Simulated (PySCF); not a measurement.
Be (SMILES [Be+]), charge +1, doublet.

Here is a job for PySCF.
```python
from pyscf import gto, scf, dft

mol = gto.Mole()
mol.atom = '''
    Be    0.00000000    0.00000000    0.00000000
'''
mol.basis = 'def2-tzvp'
mol.charge = 1
mol.spin = 1
mol.verbose = 4
mol.build()

mf = dft.UKS(mol)
mf.xc = 'b3lyp'
mf.kernel()
mf.analyze()
```

### Question
Give the total energy at the level B3LYP/def2-TZVP in PySCF.

### Answer
-14.3373 Eh

### Question
What is the computed <S^2> (B3LYP/def2-TZVP)?

### Answer
0.750

### Question
What is the computed number of basis functions (B3LYP/def2-TZVP)?

### Answer
19

### Question
Give the HOMO energy at the level B3LYP/def2-TZVP.

### Answer
-15.24 eV

These values belong to the state on which the SCF converged, which isn't shown to be the lowest.
